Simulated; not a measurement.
Stepwise reaction of `C#[C][Zr]([Cl])([Cl])[C]#C` with hydrogen fluoride, as a gas-phase model of exchange steps in deposition or etching. ΔE in kJ/mol; ΔG adds harmonic PBE0-D4 terms to CCSD(T)/CBS, at 1 bar.

Isolated molecules relaxed with PBE0-D4/def2-TZVP; ΔE leaves out vibrations. CCSD(T)/CBS is the MP2 limit (def2-TZVPP, def2-QZVPP) plus CCSD(T) − MP2 in def2-TZVPP, frozen cores. This one scheme is used for every species. Functionals use def2-TZVPP. B3LYP here is the variant with VWN-RPA as its local correlation; programs differ in this. def2 core potentials past Kr. For Zr outer-core shells are correlated without core-valence functions, which leaves a few kJ/mol of doubt a bond.

```tsv
step	reaction	PBE-D4	B3LYP-D4	ωB97M-V	CCSD(T)/CBS	ΔG(400 K)
1	`C#[C][Zr]([Cl])([Cl])[C]#C` + H–F → `C#[C][Zr]([F])([Cl])[Cl]` + `C#C`	-153.0	-155.7	-160.8	-147.0	-143.4
```

(1) Give the row of step 2, `C#[C][Zr]([F])([Cl])[Cl]` + H–F → `[F][Zr]([F])([Cl])[Cl]` + `C#C`. (Estimate.)

(2) By hand: ΔE of the 2 steps together at CCSD(T)/CBS.

Answers

(1) Computed: 
```json
{"step": "2", "reaction": "`C#[C][Zr]([F])([Cl])[Cl]` + H–F → `[F][Zr]([F])([Cl])[Cl]` + `C#C`", "PBE-D4": "-149.6", "B3LYP-D4": "-152.6", "ωB97M-V": "-156.4", "CCSD(T)/CBS": "-143.6", "ΔG(400 K)": "-136.1"}
```

(2) (-147.0) + (-143.6) = -290.6 kJ/mol, or -145.3 kJ/mol a step.

In ΔE the steps differ by no more than 3.4 kJ/mol. All are downhill at CCSD(T)/CBS. ΔG lies between -143.4 and -136.1 kJ/mol a step. PBE-D4 differs from CCSD(T)/CBS by -6.0 to -6.0 kJ/mol a step. Only this route is followed, and other bonds may react first. Isolated molecules leave out the surface, adducts and barriers. Largest T1 diagnostic: 0.017.

Wall times of runs on species here (2 to 9 atoms): PBE-D4/def2-TZVPP single point (5 runs), 0.2 to 3.8 s each; B3LYP-D4/def2-TZVPP single point (5 runs), 0.25 to 8 s each; PBE0-D4/def2-TZVP relaxation (5 runs), 0.76 to 46 s each; PBE0-D4/def2-TZVP vibrational analysis (5 runs), 1.2 s to 3.9 min each. They ran on 2 to 4 threads of Arm Neoverse V1 or Arm Neoverse V2 (where recorded). Some hosts were shared with other jobs. The program was a development build.
